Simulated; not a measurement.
The numbers below are computed, except where a source is named.
Problem. The mean radii <r> (bohr) of the occupied orbitals of an atom or ion are listed with their occupations. Level of theory: Dirac Kohn-Sham, PBEsol, spin-unpolarised, spherical densities, finite nucleus; Fermi nuclear charge, rms radius of each element as measured or else 0.836 A^(1/3) + 0.57 fm (a radial shooting solver on a logarithmic mesh with Libxc functionals).

| orbital | occ. | <r> |
|---|---|---|
| 1s1/2 | 2 | 0.01434 |
| 2s1/2 | 2 | 0.05947 |
| 2p1/2 | 2 | 0.04833 |
| 2p3/2 | 4 | 0.05815 |
| 3s1/2 | 2 | 0.1547 |
| 3p1/2 | 2 | 0.1455 |
| 3p3/2 | 4 | 0.1633 |
| 3d3/2 | 4 | 0.1411 |
| 3d5/2 | 6 | 0.1463 |
| 4s1/2 | 2 | 0.3377 |
| 4p1/2 | 2 | 0.3366 |
| 4p3/2 | 4 | 0.3725 |
| 4d3/2 | 4 | 0.3710 |
| 4d5/2 | 6 | 0.3820 |
| 4f5/2 | 6 | 0.3761 |
| 4f7/2 | 8 | 0.3817 |
| 5s1/2 | 2 | 0.7149 |
| 5p1/2 | 2 | 0.7477 |
| 5p3/2 | 4 | 0.8279 |
| 5d3/2 | 4 | 0.9444 |
| 5d5/2 | 6 | 0.9740 |
| 6s1/2 | 2 | 1.591 |
| 6p1/2 | 2 | 1.776 |
| 6p3/2 | 4 | 1.982 |

Name the element and its charge. Open shells, if any, fill j = l - 1/2 first.

Solution. Z = 89, actinium, charge +3: Ac3+ in [Rn]. The 1s radius gives Z: for a bare nucleus <r> = (2 gamma + 1)/(2Z) with gamma = sqrt(1 - (Z/c)^2), 0.01416 bohr for Z = 89, and screening makes it slightly larger (0.01434 here). The occupations add up to 86, and the charge is Z minus that.

Timing: the calculation behind this needed 0.18 s on one thread (processor not recorded).
